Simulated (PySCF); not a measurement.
C8H9N.
Z-matrix (Å and degrees, PBE0-D3(BJ)/def2-SVP geometry), rows numbered from 1:
```
N 
C   1  1.2708
C   2  1.4781  1  128.12
C   3  1.3725  2  117.42  1   174.96
C   4  1.4377  3  126.68  2   174.87
C   5  1.3525  4  124.98  3    31.22
C   6  1.4990  5  121.60  4     7.48
C   7  1.4994  6  107.04  5   -67.36
C   8  1.3481  7  121.65  6    68.42
H   1  1.0268  2  110.39  3    -0.38
H   2  1.1044  1  117.25  3   179.10
H   4  1.0964  3  116.25  2     2.33
H   5  1.0952  4  116.54  3  -148.50
H   6  1.0947  5  119.31  4  -173.53
H   7  1.1056  6  109.50  5    51.24
H   7  1.0976  6  111.39  5   170.59
H   8  1.0947  7  119.01  6  -111.24
H   9  1.0959  3  116.29  2   -29.44
```

Linear response at CAM-B3LYP/def2-SVPD (PySCF, frozen core in the response, non-relativistic).

Static isotropic polarisability: 104.21 au (15.44 Å³), principal values 66.1, 106.6, 140.0 au.

(1) What is the polarisability at 1064 nm and at the sodium D line?

(2) What is the isotropic C6 coefficient between two such molecules, C6 = (3/π)∫α(iω)² dω?

(3) Which effective excitation energy ω̄ makes London's formula C6 = (3/4)α²ω̄ exact here?

(4) What does −C6/R⁶ come to at R = 12 Å between centres?

(5) What molar refraction at the D line follows from R = (4π/3)·N_A·α′, with α′ the polarisability volume?

(6) What n − 1 at the D line would an ideal gas of it have at 273.15 K and 1 atm (2.6868 × 10¹⁹ cm⁻³), by n − 1 = 2π·N·α′?

(7) What three-body coefficient follows from the one-pole estimate C9 = (3/4)·α·C6?

Answers

(1) 105.90 au at 1064 nm (+1.6 %), 110.29 au at 589.3 nm (+5.8 %). The rise at 589.3 nm is 3.61 times that at 1064 nm; a pure ω² law gives 3.26. The lowest singlet lies at 280 nm, shorter than both wavelengths.

(2) 3882 au (Eh·bohr⁶) by a ten-point quadrature over imaginary frequencies, which is 2320 eV·Å⁶ or 224 J·nm⁶/mol.

(3) ω̄ = 4·C6/(3α²) = 0.477 Eh = 13.0 eV. A one-pole form α(ω) = α/(1 − ω²/ω̄²) fitted to the 1064 nm value gives 9.2 eV.

(4) -75 J/mol. This is the leading, orientation-averaged term; C8 and higher terms are left out.

(5) α′ = 16.34 Å³ gives R = 41.23 cm³/mol, for isolated, non-vibrating species.

(6) 27.59 × 10⁻⁴, a formal value whether or not that pressure can be reached.

(7) 303000 au. This is an estimate from the two numbers above, not a computed integral.

One conformer stands for the species.

The TDDFT CAM-B3LYP/def2-SVPD run behind this (18 atoms in its input) needed 47 s (wall time) on one thread of AMD EPYC 9R14, with a peak memory of 1.2 GiB. The host was shared with other jobs, which can slow a run.
